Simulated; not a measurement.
All-electron atom: Es26+ in [Xe] 4f14 5d5.

Calculated with a radial shooting solver on a logarithmic mesh with Libxc functionals: Dirac Kohn-Sham, BLYP, spin-unpolarised, spherical densities, finite nucleus; open shells fill j = l - 1/2 first; Fermi nuclear charge, rms radius 5.85 fm (estimated from 0.836 A^(1/3) + 0.57 fm).

Energy parts (eV):
part                       energy
total                  -917318.89
kinetic                1174334.01
electron-nucleus      -2364032.28
Hartree                 286629.74
exchange-correlation    -14250.36

Orbitals (lengths in bohr, moments of r in powers of bohr; <r^-3> diverges for s and p1/2):
| orbital | occ. | eigenvalue (eV) | <r^4> | <r^-3> | <r> | <r^2> |
|---|---|---|---|---|---|---|
| 1s1/2 | 2 | -139284.4 | 1.315e-07 | - | 0.01220 | 0.0002116 |
| 2s1/2 | 2 | -27321.70 | 0.00001712 | - | 0.05031 | 0.003075 |
| 2p1/2 | 2 | -26476.04 | 9.518e-06 | - | 0.04024 | 0.002077 |
| 2p3/2 | 4 | -20925.62 | 0.00002059 | 46300 | 0.05147 | 0.003233 |
| 3s1/2 | 2 | -7557.464 | 0.0006064 | - | 0.1314 | 0.01994 |
| 3p1/2 | 2 | -7162.646 | 0.0005052 | - | 0.1228 | 0.01774 |
| 3p3/2 | 4 | -5857.524 | 0.0008830 | 11880 | 0.1428 | 0.02375 |
| 3d3/2 | 4 | -5234.326 | 0.0005472 | 2131 | 0.1226 | 0.01764 |
| 3d5/2 | 6 | -4981.432 | 0.0006385 | 1566 | 0.1284 | 0.01922 |
| 4s1/2 | 2 | -2487.495 | 0.01170 | - | 0.2829 | 0.09049 |
| 4p1/2 | 2 | -2303.665 | 0.01162 | - | 0.2796 | 0.08918 |
| 4p3/2 | 4 | -1947.370 | 0.01893 | 3306 | 0.3174 | 0.1144 |
| 4d3/2 | 4 | -1656.279 | 0.01879 | 567.6 | 0.3107 | 0.1111 |
| 4d5/2 | 6 | -1592.207 | 0.02134 | 405.0 | 0.3214 | 0.1187 |
| 4f5/2 | 6 | -1209.772 | 0.01924 | 105.5 | 0.3028 | 0.1062 |
| 4f7/2 | 8 | -1191.831 | 0.02040 | 97.83 | 0.3078 | 0.1096 |
| 5s1/2 | 2 | -1043.454 | 0.1639 | - | 0.5572 | 0.3463 |
| 5p1/2 | 2 | -964.8993 | 0.1812 | - | 0.5689 | 0.3623 |
| 5p3/2 | 4 | -860.7519 | 0.2718 | 990.8 | 0.6314 | 0.4454 |
| 5d3/2 | 4 | -740.1118 | 0.3382 | 160.0 | 0.6613 | 0.4918 |
| 5d5/2 | 1 | -722.1567 | 0.3728 | 115.0 | 0.6782 | 0.5170 |

The highest occupied level is 5d5/2 at -722.16 eV. For comparison, the ionisation energy in NIST's Atomic Spectra Database is 738 eV (theoretical). In exact Kohn-Sham theory the highest level is minus the ionisation energy, but local and semilocal functionals leave it too shallow, through self-interaction and a potential that decays too fast; potentials with the right tail come closer. The electron density at the nucleus is 1.12e+07 e/bohr^3. The density falls to 0.001 e/bohr^3 at r = 1.55 bohr.

Beside tabulated values, note that spin-unpolarised runs miss the spin-polarisation part of the exchange energy of open shells.

Timing: the calculation behind this needed 0.13 s on one thread (processor not recorded).
